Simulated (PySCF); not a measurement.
A species of formula C2H10BOP has this rotational fingerprint, computed with PBE0-D3(BJ)/def2-SVP geometry optimisation, gas phase in PySCF 2.14.0:

- Rotational constants: A = 7579, B = 1990, C = 1714 MHz
- Dipole components: |μa| = 4.87 D, |μb| = 1.16 D, |μc| = 0.42 D
- Inertial defect: -25.84 u·Å²
- κ: -0.91

**Question.** Which candidate fits, each taken in the one conformer that was computed?
A. `[CH3:1][CH2:2][O:3][BH2-:4][PH3+:5]` with C1–C2–O3–B4 178°, C2–O3–B4–P5 -176°
B. `[CH3:1][O+:2]([CH3:3])[BH2-:4][PH2:5]` with C1–O2–B4–P5 164°, O2–B4–P5–H -109° and 154°

**Answer.** B. It is C[O+](C)[BH2-]P, a near-prolate asymmetric top, point group C1. The candidates at the same level (rigid rotor, commonest isotopes):

| SMILES | A (MHz) | B (MHz) | C (MHz) | μa (D) | μb (D) | μc (D) | Δ (u·Å²) | point group | rotor |
| --- | --- | --- | --- | --- | --- | --- | --- | --- | --- |
| CCO[BH2-][PH3+] | 13218 | 1381 | 1300 | 3.28 | 1.63 | 0.09 | -15.40 | near Cs | near-prolate asymmetric top |
| C[O+](C)[BH2-]P | 7579 | 1990 | 1714 | 4.87 | 1.16 | 0.42 | -25.84 | C1 | near-prolate asymmetric top |

`CCO[BH2-][PH3+]` has A 74 % too high. No structure here is proved a minimum.

Time and hardware: of two timed runs behind this (PBE0-D3(BJ)/def2-SVP geometry optimisation; inputs of 15 atoms), the shorter needed 51 s of wall time and the longer 80 s, on one thread of Arm Neoverse V1 or Arm Neoverse V2. The hosts were shared with other jobs.
